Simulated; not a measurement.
Numerical settings for neutral hassium, [Rn] 5f14 6d6 7s2. All-electron calculation, Dirac Kohn-Sham, PBE, spin-unpolarised, spherical densities, finite nucleus; open shells fill j = l - 1/2 first; Fermi nuclear charge, rms radius 5.97 fm (estimated from 0.836 A^(1/3) + 0.57 fm). Program: a radial shooting solver on a logarithmic mesh with Libxc functionals. The defaults (mesh step 0.008 in ln r, mesh end at 40 bohr or more with all orbitals vanishing there, Anderson mixing 0.5 over 9 steps, residual threshold near 1e-9 with the energy settled to 1e-9 hartree or 1e-11 of itself, here a cap of 79 iterations) give E = -42861.346 hartree and 6d5/2 at -4.160 eV in 15 iterations. Run on one thread of a shared host, so times are rough (Arm Neoverse N1): 0.28 s of CPU time, 0.28 s wall, 15 iterations on 2440 mesh points. Changes against that run (0 stands for a change within the tolerance of the run):

| setting | iterations | converged | E (mhartree) | e(6d5/2) (meV) | CPU (s) |
|---|---|---|---|---|---|
| mesh step in ln r 0.05 | 15 | yes | +1 | -0.0439 | 0.07 |
| mesh step in ln r 0.03 | 15 | yes | +0.0451 | 0 | 0.1 |
| mesh step in ln r 0.003 | 15 | yes | 0 | 0 | 0.71 |
| mesh end (bohr) 20 | 15 | yes | 0 | 0 | 0.27 |
| mesh end (bohr) 3 | 14 | level above zero | +2.89e+03 | +2.06e+04 | 0.2 |
| residual threshold 1e-05 | 11 | yes | 0 | -0.286 | 0.24 |
| residual threshold 0.1 | 10 | yes | 0 | -2.04 | 0.23 |
| mixing 1.5 | 15 | yes | 0 | 0 | 0.29 |
| linear mixing, mixing 0.05 | 79 | no | +0.536 | -55.3 | 1.2 |
| linear mixing, mixing 0.5 | 31 | yes | 0 | 0 | 0.45 |
| mixing history 20 | 21 | yes | 0 | 0 | 0.35 |
| iteration cap 5 | 5 | no | +0.394 | -236 | 0.12 |

Settled on a wrong energy, with an occupied level pushed above zero by the early mesh end: mesh end (bohr) 3 (+2.89 hartree). Apart from these: no run marked as converged misses the energy by more than 1 mhartree. A mesh that ends early acts as a hard wall.
